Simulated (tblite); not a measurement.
Compound: C₇H₈N₂ (charge +1 and doublet state).
SMILES with atom numbers: `[CH2:1]=[N:2][c:3]1[cH:4][cH:5][cH:6][c:7]([NH2+:8])[cH:9]1` (hydrogens: H10, H11 on C1; H12 on C4; H13 on C5; H14 on C6; H15, H16 on N8; H17 on C9)

Geometry (GFN2-xTB, Å), atoms numbered from 1 in this order:
```
atom  x, y, z in Å
C1     3.138    0.620   -0.822
N2     2.008    0.131   -0.940
C3     0.845   -0.122   -0.349
C4     0.628   -1.438    0.165
C5    -0.600   -1.767    0.701
C6    -1.630   -0.844    0.710
C7    -1.437    0.465    0.180
N8    -2.452    1.345    0.215
C9    -0.195    0.805   -0.352
H10    3.812    0.601   -1.672
H11    3.510    1.072    0.099
H12    1.432   -2.155    0.127
H13   -0.762   -2.755    1.101
H14   -2.597   -1.111    1.107
H15   -2.343    2.273   -0.159
H16   -3.333    1.103    0.638
H17   -0.030    1.790   -0.760
```

Method: GFN2-xTB as coded in tblite; computed harmonic values from a numerical Hessian at the method's own geometry, unscaled. Errors from tens to a few hundred cm⁻¹ against measured bands are possible. One conformer, not necessarily the lowest. Open shells enter through the occupations alone, without spin polarisation, and single modes of such species can be off by tens of per cent.

Harmonic wavenumbers (cm⁻¹): 88.7, 116.2, 184.3, 248.2, 287.0, 379.7, 396.6, 410.4, 436.1, 483.6, 500.3, 558.8, 600.3, 610.2, 720.3, 761.9, 829.1, 857.0, 919.1, 936.0, 963.7, 972.3, 1004.8, 1054.6, 1120.6, 1154.1, 1191.0, 1243.6, 1294.1, 1343.1, 1369.5, 1421.5, 1426.6, 1477.1, 1489.5, 1537.7, 1871.6, 2924.7, 3020.5, 3097.0, 3107.7, 3110.5, 3116.7, 3456.2, 3517.5.

A = 3326, B = 1210, C = 900.4 MHz; mass 120.069 u (most abundant isotopes); point group C1, symmetry number 1; spin multiplicity 2.

Zero-point energy?

½Σν̃ = 28805 cm⁻¹ = 344.59 kJ/mol.

What is S at 200 K and 1 bar for an ideal gas of classical rigid rotors and harmonic oscillators?

Translation 160.27, rotation 115.83, vibration 49.80, spin (R ln 2) 5.76: S = 331.7 J/(mol K).

And Cp and H(200 K) − H(0)?

Cp = 105.65 J/(mol K), of which vibrations give 72.39 (their classical limit is 45 R = 374.2); H(200 K) − H(0) = 12.79 kJ/mol without the zero-point energy, 6.14 from vibrations.

How do the functions run with temperature in this model?

| T (K) | S (J/(mol K)) | Cp (J/(mol K)) | H − H(0) (kJ/mol) | G − H(0) (kJ/mol) | ln q(vib) |
| --- | --- | --- | --- | --- | --- |
| 100 | 275.5 | 62.0 | 4.44 | -23.11 | 0.67 |
| 300 | 382.9 | 149.5 | 25.57 | -89.29 | 4.28 |
| 500 | 477.1 | 221.1 | 63.09 | -175.48 | 8.64 |
| 800 | 596.5 | 285.3 | 140.03 | -337.17 | 15.24 |
| 1000 | 663.2 | 312.1 | 199.92 | -463.29 | 19.38 |

q(vib) and H(0) count from the zero-point level.

What must be added to the electronic energy to get the Gibbs energy at 200 K and 1 bar?

ZPE + [H(200 K) − H(0)] − T·S = 344.59 + 12.79 − 66.33 = 291.05 kJ/mol.

Which modes carry the vibrational entropy at 200 K?

88.7 cm⁻¹: 12.19; 116.2 cm⁻¹: 10.04; 184.3 cm⁻¹: 6.55; 248.2 cm⁻¹: 4.52; 287.0 cm⁻¹: 3.62; 379.7 cm⁻¹: 2.14 J/(mol K); the other 39 give 10.73 together.

Hindered rotation and anharmonicity are outside this model. Other conformers, if any are populated, would add a mixing term that is left out. The structure is chiral; the term R ln 2 for an equal mix with its mirror image is left out.

Time: 2.1 s of wall time. Hardware: AMD EPYC, one thread, no GPU, shared host with 64 logical CPUs at a one-minute load of 59. The figure is for the frequency step alone.
